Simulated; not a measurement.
Reactions of `NBOCF`.

Computed with an electronic-structure code on PBE0-D4/def2-TZVP structures; ΔE is electronic, products minus reactants. CCSD(T)/CBS is the MP2 limit (def2-TZVPP, def2-QZVPP) plus CCSD(T) − MP2 in def2-TZVPP, frozen cores. This one scheme is used for every species. Each species was taken in one conformer, which may not be the lowest.

Problem. Order these by ΔE at CCSD(T)/CBS, lowest first. (An estimate is asked.)
A. `NBOCF` + H₂O → `OBOCF` + NH₃
B. `NBOCF` + CH₃NH₂ → `CNBOCF` + NH₃
C. `NBOCF` + `FCCF` → `FCC(F)CF` + `NBO`
D. `NBOCF` + NH₃ → `NBOCN` + H–F
E. `NBOCF` → `[CH]F` + `NBO`

Solution. C (-6.7 kcal/mol), A (-3.9 kcal/mol), B (-1.5 kcal/mol), D (+0.7 kcal/mol), E (+83.7 kcal/mol).

Largest T1 diagnostic: 0.018, for `[CH]F`.

Wall times of runs on species here: PBE0-D4/def2-TZVP vibrational analysis (10 runs), 0.8 s to 2.3 min each. They ran on 2 to 4 threads of AMD EPYC 7R13 or Arm Neoverse V2 (where recorded). Some shared hosts; development build.
